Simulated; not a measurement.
Reactions of `C[NH][AlH][SH]`.

Calculated with an electronic-structure code (gas phase, PBE0-D4/def2-TZVP geometries, no zero-point term in ΔE). CCSD(T)/CBS adds triple-zeta CCSD(T) − MP2 to the extrapolated MP2 energy (def2 sets, frozen cores). This one scheme is used for every species. DFT in def2-TZVPP. B3LYP here is the variant with VWN-RPA as its local correlation; programs differ in this. For Br outer-core shells are correlated without core-valence functions, which leaves a few kJ/mol of doubt a bond. Scalar relativity is left out up to krypton. Each species was taken in one conformer, which may not be the lowest.

```csv
reaction,CCSD/CBS(def2) (kcal/mol),B3LYP-D4 (kcal/mol),r2SCAN-D4 (kcal/mol),PBE0-D4 (kcal/mol)
`C[NH][AlH][SH]` + HBr → `[SH][AlH][Br]` + CH₃NH₂,-18.4,-16.7,-18.0,-18.5
`C[NH][AlH][SH]` + `NCF` → `FC[NH][AlH][SH]` + CH₃NH₂,1.1,1.7,1.6,1.5
`C[NH][AlH][SH]` + H₂ → `[AlH2][SH]` + CH₃NH₂,16.5,17.6,18.3,16.2
`C[NH][AlH][SH]` + `NC[SiH3]` → `[SiH3]C[NH][AlH][SH]` + CH₃NH₂,0.1,-0.4,-0.1,-0.2
```

Task: Give the CCSD(T)/CBS values in the same order. (An estimate is asked.)

Result: The calculation gave: -18.0, 1.2, 17.6, -0.1 kcal/mol.

Largest T1 diagnostic: 0.012, for `[SiH3]C[NH][AlH][SH]`.

Wall times of runs on species here (2 to 13 atoms): PBE0-D4/def2-TZVPP single point (10 runs), 0.05 to 7.5 s each on 2 to 4 threads; PBE0-D4/def2-TZVP vibrational analysis (8 runs), 0.15 s to 5.3 min each on 2 threads. They ran on various AMD EPYC and Arm Neoverse processors (where recorded). Some hosts were shared, and the program was a development build.
